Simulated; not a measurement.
A set of 12 reactions (ligand exchange), with CCSD(T)/CBS values in kJ/mol:

```csv
reaction,ΔE
`[Na][Cl]` + H–F → `[F][Na]` + HCl,77.3
`[SiH3]/C=C(\[SiH3])Cl` + `CC(=O)O` → `CC(=O)O[SiH3]` + `[SiH3]/C=C/Cl`,-86.4
`CC[SiH2]I` + H–F → `F[SiH2]I` + `CC`,-128.6
`[Cl][GaH][GeH3]` + HBr → `[Cl][GaH][Br]` + GeH₄,-89.4
`C[Se][InH2]` + CH₃NH₂ → `C[NH][InH2]` + `C[SeH]`,94.6
`[SiH3][GeH2][GaH2]` + `[OH][Cd][OH]` → `[OH][Cd][O][SiH3]` + `[GaH2][GeH3]`,-78.3
`CBOC=[Se]` + NH₃ → `CBN` + `OC=[Se]`,-11.3
`[SiH3][C](=S)[GeH3]` + `BN[SiH3]` → `BN([SiH3])[SiH3]` + `S=[CH][GeH3]`,-40.9
`[OH][Ti]([OH])([OH])[F]` + HBr → `[OH][Ti]([OH])([OH])[Br]` + H–F,2.1
`CS[SiH2]O[SiH3]` + `O[SiH3]` → `[SiH3]O[SiH2]O[SiH3]` + CH₃SH,-60.3
`[F][Zn][CH]1CO1` + HBr → `[F][Zn][Br]` + `C1CO1`,-164.8
`[SiH3]C=C([SiH3])[SiH3]` + `CC(C)=N` → `CC(C)=N[SiH3]` + `C=C([SiH3])[SiH3]`,-38.8
```

Calculated with an electronic-structure code (gas phase, PBE0-D4/def2-TZVP geometries, no zero-point term in ΔE). CBS: MP2 limit from def2 TZ/QZ plus the TZ coupled-cluster correction, frozen cores. This one scheme is used for every species. Double bonds are as drawn, so ΔE can hold a change between cis and trans. Functionals use def2-TZVPP. B3LYP here is the variant with VWN-RPA as its local correlation; programs differ in this. Elements past krypton have def2 core potentials. For Br, Cd, Ga, Ge, I, In, Na, Se, Ti outer-core shells are correlated without core-valence functions, which leaves a few kJ/mol of doubt a bond. Scalar relativity is left out up to krypton. One conformer a species, not always the lowest.

Question: Give the mean, mean absolute and largest difference (level minus CCSD(T)/CBS, kJ/mol) for: r2SCAN-D4, PBE0-D4, B3LYP-D4, ωB97X-V, PBE, r2SCAN, PBE0, B3LYP, CCSD/def2-TZVPP, MP2/def2-QZVPP, SCS-MP2/def2-QZVPP, HF/CBS(def2), MP2/CBS(def2), CCSD/CBS(def2). (Best estimate.)

Answer: the program gave:
| level | mean | mean absolute | largest |
| --- | --- | --- | --- |
| r2SCAN-D4 | 1.4 | 5.2 | 12.9 |
| PBE0-D4 | 4.8 | 6.4 | 11.4 |
| B3LYP-D4 | 0.4 | 4.8 | 13.0 |
| ωB97X-V | -0.6 | 4.9 | 19.6 |
| PBE | 6.6 | 11.4 | 23.6 |
| r2SCAN | 0.9 | 5.5 | 13.9 |
| PBE0 | 3.3 | 5.8 | -13.5 |
| B3LYP | -2.3 | 7.8 | 20.0 |
| CCSD/def2-TZVPP | -1.7 | 5.0 | 12.6 |
| MP2/def2-QZVPP | -1.5 | 2.9 | -8.7 |
| SCS-MP2/def2-QZVPP | -3.9 | 4.5 | -12.9 |
| HF/CBS(def2) | -14.7 | 22.8 | -44.5 |
| MP2/CBS(def2) | -1.0 | 2.8 | -11.8 |
| CCSD/CBS(def2) | -1.6 | 3.2 | -6.6 |

The largest T1 diagnostic in the set is 0.023, for `[OH][Ti]([OH])([OH])[F]` (customary mark 0.02).

CCSD(T)/CBS is a level of theory with its own doubt, and the functionals carry their triple-zeta basis error, so these figures describe this set and don't rank the functionals.

Wall times of runs on species here (2 to 15 atoms): PBE0-D4/def2-TZVPP single point (44 runs), 0.15 to 14 s each on 2 to 8 threads, plus one NVIDIA H100 GPU for one of the runs; wB97X-V/def2-TZVPP single point (44 runs), 0.4 to 29 s each on 2 to 8 threads, plus one NVIDIA H100 GPU for one of the runs; PBE0-D4/def2-TZVP relaxation (44 runs), 0.65 s to 6.5 min each on 2 to 8 threads, plus one NVIDIA H100 GPU for 2 of the runs; PBE0-D4/def2-TZVP vibrational analysis (36 runs), 1.2 s to 7.5 min each on 2 to 8 threads, plus one NVIDIA H100 GPU for one of the runs. They ran on various AMD EPYC, Arm Neoverse and Intel Xeon processors (where recorded). Some hosts and some GPUs were shared, and the program was a development build.
